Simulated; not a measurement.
Species: Th3+. Configuration: [Rn] 5f1. Calculated with a radial shooting solver on a logarithmic mesh with Libxc functionals: scalar-relativistic Kohn-Sham, PBE, spin-polarised, spherical densities, point nucleus; open shells are filled with parallel spins first (spin-orbit coupling, left out, can overturn this in heavy ions).

Normalised radial functions P(r) = r R(r), r in bohr:

```
   r/bohr * 6p up (the largest magnitude, 0.859, reaches the edge; | marks zero)
0.0006416                             *
 0.000747                             *
0.0008626                             *
 0.001004                             *
  0.00116                             *
 0.001339                             *
 0.001559                             *
 0.001801                             *
 0.002096                             *
 0.002421                             *
 0.002796                             *
 0.003255                             *
 0.003759                             *
 0.004377                             |*
 0.005054                             |*
 0.005837                             |*
 0.006795                             |*
 0.007848                             |*
 0.009136                             | *
  0.01055                             | *
  0.01219                             |  *
  0.01419                             |  *
  0.01638                             |   *
  0.01907                             |   *
  0.02203                             |    *
  0.02544                             |    *
  0.02961                             |    *
   0.0342                             |    *
  0.03982                             |   *
  0.04598                             |  *
   0.0531                             | *
  0.06182                             *
   0.0714                           * |
  0.08245                         *   |
  0.09599                       *     |
   0.1109                      *      |
   0.1291                       *     |
    0.149                         *   |
   0.1721                             *
   0.2004                             |   *
   0.2314                             |       *
   0.2694                             |         *
   0.3111                             |        *
   0.3593                             |    *
   0.4183                           * |
   0.4831                     *       |
   0.5624                *            |
   0.6495              *              |
   0.7501                  *          |
   0.8733                         *   |
    1.009                             |     *
    1.174                             |               *
    1.356                             |                      *
    1.566                             |                          *
    1.823                             |                          *
    2.105                             |                       *
    2.451                             |                 *
    2.831                             |            *
    3.269                             |       *
    3.806                             |   *
    4.395                             | *
    5.117                             |*
    5.909                             *
```

6p up: eigenvalue -43.094 eV, 4 radial nodes at r = 0.0613, 0.174, 0.404, 0.927 bohr, <r> = 1.87 bohr, 90 % of the charge inside 2.67 bohr.

The run behind this took 0.38 s of wall time on one thread (processor not recorded).
